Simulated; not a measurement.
Values are calculated unless marked as measured or tabulated.
Np4+, configuration [Hg] 5f3 6p5 7s1 (not the ground configuration). Level of theory: scalar-relativistic Kohn-Sham, PBE, spin-polarised, spherical densities, point nucleus; open shells are filled with parallel spins first (spin-orbit coupling, left out, can overturn this in heavy ions) (a radial shooting solver on a logarithmic mesh with Libxc functionals).

X-ray form factor f0, the Fourier transform of the density (f0(0) = 89):

sin(theta)/lambda (1/angstrom)  f0 (electrons)
0.05                                    88.054
0.1                                     85.467
0.15                                    81.823
0.2                                     77.706
0.25                                    73.515
0.3                                     69.468
0.4                                     62.165
0.5                                     56.000
0.6                                     50.776
0.8                                     42.339
1                                       35.888
1.25                                    29.668
1.5                                     24.725
2                                       17.904

Time and hardware: the calculation behind this needed 0.37 s of wall time on one thread (processor not recorded).
